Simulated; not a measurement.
A set of 12 reactions (ligand exchange), with CCSD(T)/CBS values in kJ/mol:

| reaction | ΔE |
| --- | --- |
| `CCOBS` + HCl → `SBCl` + `CCO` | 45.4 |
| `[CH3][GaH][SH]` + HCl → `[CH3][GaH][Cl]` + H₂S | -28.9 |
| `C[SiH2]N(C)[SiH3]` + `FCS` → `C[SiH2]SCF` + `CN[SiH3]` | -1.4 |
| `[NH2][AlH][SiH](F)[SiH3]` + `CNC` → `C[N](C)[AlH][NH2]` + `F[SiH2][SiH3]` | -82.1 |
| `CC1=CC(C(F)(F)F)=[O+][Ti-]([OH])([OH])([OH])[O]1` + H–F → `CC1=CC(C(F)(F)F)=[O+][Ti-]([OH])([OH])([F])[O]1` + H₂O | -42.3 |
| `C[BH][Ga]([CH3])[F]` + `NC[SiH3]` → `CBNC[SiH3]` + `[CH3][GaH][F]` | -161.4 |
| `O[SiH2][Al]([OH])[OH]` + `O[SiH2]S` → `O[SiH2]O[SiH2]S` + `[OH][AlH][OH]` | -137.4 |
| `N[SiH](S)Cl` + `N[SiH2]S` → `N[SiH2]S[SiH](N)Cl` + H₂S | -14.2 |
| `[CH3][Ga]([SiH3])[SH]` + `C[SiH](N)O` → `C[SiH](N)O[SiH3]` + `[CH3][GaH][SH]` | -83.8 |
| `[CH3][Zn][SiH2]Cl` + `BN[SiH2][SiH3]` → `BN([SiH2][SiH3])[SiH2]Cl` + `[CH3][ZnH]` | -35.1 |
| `[OH][SnH2][O][SiH3]` + `[OH][GeH]` → `[SiH3][O][GeH]` + `[OH][SnH2][OH]` | 12.8 |
| `[SiH3][SiH2][O][SnH3]` + `NB[SeH]` → `NB[Se][SiH3]` + `[SiH3][O][SnH3]` | -63.3 |

Isolated molecules relaxed with PBE0-D4/def2-TZVP; ΔE leaves out vibrations. CCSD(T)/CBS is the MP2 limit (def2-TZVPP, def2-QZVPP) plus CCSD(T) − MP2 in def2-TZVPP, frozen cores. This one scheme is used for every species. DFT in def2-TZVPP. B3LYP here is the variant with VWN-RPA as its local correlation; programs differ in this. def2 core potentials past Kr. For Ga, Ge, Se, Sn, Ti outer-core shells are correlated without core-valence functions, which leaves a few kJ/mol of doubt a bond. Scalar relativity is left out up to krypton. One conformer a species, not always the lowest.

(1) Give the mean, mean absolute and largest difference (level minus CCSD(T)/CBS, kJ/mol) for: PBE-D4, r2SCAN-D4, PBE0-D4, B3LYP-D4, B2PLYP, PBE, r2SCAN, PBE0, HF/def2-TZVPP, SCS-MP2/def2-TZVPP, CCSD/def2-TZVPP, HF/def2-QZVPP, MP2/def2-QZVPP, HF/CBS(def2). (Best estimate.)

The largest T1 diagnostic in the set is 0.021, for `CC1=CC(C(F)(F)F)=[O+][Ti-]([OH])([OH])([F])[O]1` (customary mark 0.02).

CCSD(T)/CBS is a level of theory with its own doubt, and the functionals carry their triple-zeta basis error, so these figures describe this set and don't rank the functionals.

Answers

(1) Computed: 
```json
{"level": "PBE-D4", "mean": "6.0", "mean absolute": "10.9", "largest": "27.4"}
{"level": "r2SCAN-D4", "mean": "-0.3", "mean absolute": "4.1", "largest": "-10.8"}
{"level": "PBE0-D4", "mean": "3.5", "mean absolute": "7.5", "largest": "17.7"}
{"level": "B3LYP-D4", "mean": "-1.0", "mean absolute": "2.8", "largest": "-7.1"}
{"level": "B2PLYP", "mean": "-1.1", "mean absolute": "3.6", "largest": "-6.8"}
{"level": "PBE", "mean": "7.9", "mean absolute": "13.8", "largest": "31.9"}
{"level": "r2SCAN", "mean": "0.2", "mean absolute": "5.0", "largest": "-11.6"}
{"level": "PBE0", "mean": "5.2", "mean absolute": "10.1", "largest": "21.6"}
{"level": "HF/def2-TZVPP", "mean": "-5.3", "mean absolute": "9.1", "largest": "-28.7"}
{"level": "SCS-MP2/def2-TZVPP", "mean": "-4.4", "mean absolute": "5.1", "largest": "-10.8"}
{"level": "CCSD/def2-TZVPP", "mean": "-0.6", "mean absolute": "2.5", "largest": "-3.9"}
{"level": "HF/def2-QZVPP", "mean": "-6.0", "mean absolute": "10.1", "largest": "-31.8"}
{"level": "MP2/def2-QZVPP", "mean": "-4.6", "mean absolute": "5.2", "largest": "-11.1"}
{"level": "HF/CBS(def2)", "mean": "-6.1", "mean absolute": "10.3", "largest": "-32.2"}
```

Wall-clock times of runs on species here (2 to 21 atoms): CCSD(T)/def2-QZVPP single point (7 runs), 0.75 s to 5.5 min each on 2 to 4 threads, plus one NVIDIA H100 GPU for one of the runs; PBE0-D4/def2-TZVPP single point (45 runs), 0.15 to 6.5 s each on 2 to 11 threads, plus one NVIDIA H100 GPU for 6 of the runs; B3LYP-D4/def2-TZVPP single point (45 runs), 0.25 to 8 s each on 2 to 11 threads, plus one NVIDIA H100 GPU for 6 of the runs; MP2/def2-QZVPP single point (36 runs), 3.5 to 47 s each on 2 to 11 threads, plus one NVIDIA H100 GPU for 6 of the runs; PBE0-D4/def2-TZVP relaxation (45 runs), 0.6 s to 1.7 min each on 2 to 11 threads, plus one NVIDIA H100 GPU for 6 of the runs; PBE0-D4/def2-TZVP vibrational analysis (31 runs), 0.8 s to 5.7 min each on 2 to 4 threads, plus one NVIDIA H100 GPU for one of the runs. They ran on various AMD EPYC, Arm Neoverse and Intel Xeon processors (where recorded). Some hosts and some GPUs were shared with other jobs. The program was a development build.
